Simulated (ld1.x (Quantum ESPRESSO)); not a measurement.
**vanadium PAW: all-electron and pseudo phase curves**

ld1.x (Quantum ESPRESSO) 7.5 input, shortened:

```
&input
   title='V', zed=23., rel=1, dft='PBESOL', iswitch=3,
   config='[Ar] 3d3 4s0 4p0'
 /
 &inputp
   pseudotype=3, lpaw=.true., tm=.true., lloc=-1, rcloc=1.55,
   nlcc=.true., new_core_ps=.true.,
   which_augfun='BESSEL', rmatch_augfun=1.20
 /
6
4S  1  0   0.00   0.00  1.85  2.40  0.0
4S  1  0   0.00  -0.10  1.85  2.40  0.0
4P  2  1   0.00   0.00  2.25  3.00  0.0
4P  2  1   0.00   0.15  2.25  3.00  0.0
3D  3  2   3.00   0.00  1.60  2.05  0.0
3D  3  2   0.00  -0.80  1.60  2.05  0.0
 &test
   configts(1)='3d3 4s0 4p0'
 /
```

The phase is arctan(r·u′/u) with u = r·R(r), unwrapped; energies in Ry, scanned from -4 to 5 Ry. A pole is an energy at which the radial function vanishes at the test radius. The pseudo phase is shifted by a multiple of π to meet the all-electron one at the reference energy, and phase errors are pseudo minus all-electron; the curves can meet again beyond the range given. Levels narrower than the energy grid can be missing from the lists of poles. Where the grid stepped over a known ghost or core level, its pole and its step of π were put in at the level’s energy.

```json
{"channel": "s", "radius (bohr)": "3.27", "reference energy (Ry)": "-1.29", "poles, all-electron": "-0.48, 4.64", "poles, pseudo": "-2.80, -0.48, 4.39", "unbroken range about the reference energy with phases within 0.05 rad": "above -2.8", "phase error 1 Ry above the reference energy (rad)": "+0.000"}
{"channel": "p", "radius (bohr)": "3.27", "reference energy (Ry)": "-0.94", "poles, all-electron": "0.23", "poles, pseudo": "0.23, 2.43", "unbroken range about the reference energy with phases within 0.05 rad": "below 1.7", "phase error 1 Ry above the reference energy (rad)": "-0.000"}
{"channel": "d", "radius (bohr)": "3.27", "reference energy (Ry)": "-1.56", "poles, all-electron": "-1.50, 1.49", "poles, pseudo": "-1.50, 1.49", "unbroken range about the reference energy with phases within 0.05 rad": "below 3.5", "phase error 1 Ry above the reference energy (rad)": "-0.000"}
```

Note: ghost state, extra bound levels that the all-electron valence spectrum of the same l lacks: s at -38.1 eV. A true bound ghost makes a file unfit for plane-wave use.

Phases in the p channel:

```tsv
E (Ry)	all-electron	pseudo
-4.00	1.387	1.384
-3.52	1.366	1.364
-3.04	1.338	1.337
-2.56	1.296	1.295
-2.08	1.222	1.222
-1.60	1.049	1.049
-1.12	0.296	0.296
-0.64	-1.145	-1.145
-0.16	-1.467	-1.467
0.32	-1.588	-1.588
0.80	-1.670	-1.671
1.28	-1.757	-1.764
1.76	-1.901	-1.978
2.24	-2.340	-4.343
2.72	-3.837	-5.009
3.20	-4.391	-6.498
3.68	-4.545	-7.489
4.16	-4.618	-7.672
4.64	-4.663	-7.749
```

Time and hardware: the calculation behind this took 1.4 s of wall time on one thread (processor not recorded).
